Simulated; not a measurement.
The cluster B3C2⁺. Charge 1, multiplicity 1. Geometry PBE0-D4/def2-SVP, that of the neutral doublet.

```xyz
5

B     1.015   -0.547   -1.148
B    -0.708   -0.253    0.802
B     0.243    0.621   -0.278
C     0.127   -1.015   -0.141
C    -0.677    1.195    0.765
```

The restricted singlet is unstable towards broken spin symmetry in Hartree–Fock (as tested in another run); at PBE-D4/def2-TZVP, r2SCAN-D4/def2-TZVP, PBE0-D4/def2-TZVP this wasn't settled. At PBE-D4/def2-TZVP an occupied level lies above an empty one. At PBE0-D4/def2-TZVP a triplet of charge 1 lies 0.95 eV below the restricted singlet at the same geometry. The structure comes from a short search, and lower isomers may exist.

Question: Estimate the orbital energies around the gap (eV) with PBE-D4/def2-TZVP, r2SCAN-D4/def2-TZVP, PBE0-D4/def2-TZVP.

Answer: 
| orbital | PBE-D4/def2-TZVP | r2SCAN-D4/def2-TZVP | PBE0-D4/def2-TZVP |
| --- | --- | --- | --- |
| HOMO−5 | -19.71 | -20.25 | -21.47 |
| HOMO−4 | -17.15 | -17.57 | -18.66 |
| HOMO−3 | -16.62 | -16.78 | -17.51 |
| HOMO−2 | -15.83 | -16.17 | -17.19 |
| HOMO−1 | -14.43 | -14.68 | -15.66 |
| HOMO | -12.83 | -13.02 | -13.78 |
| LUMO | -12.94 | -12.76 | -11.86 |
| LUMO+1 | -10.98 | -10.94 | -10.28 |
| LUMO+2 | -9.64 | -9.31 | -8.57 |
| LUMO+3 | -9.24 | -9.01 | -8.22 |
| LUMO+4 | -6.62 | -5.99 | -5.24 |
| LUMO+5 | -5.63 | -4.93 | -4.31 |

Wall-clock times with 5 atoms in the input: PBE-D4/def2-TZVP single point, 0.75 s; PBE0-D4/def2-TZVP single point, 0.9 s; r2SCAN-D4/def2-TZVP single point, 1.5 s. They ran on 4 threads of Arm Neoverse V2. Launch command: `dft run in.yaml --threads 4 --pin off --events-out ev --progress --plain --max-ram 3916MiB`. This isn't a like-for-like benchmark. The hosts were shared, so the times are rough. The program was a development build.
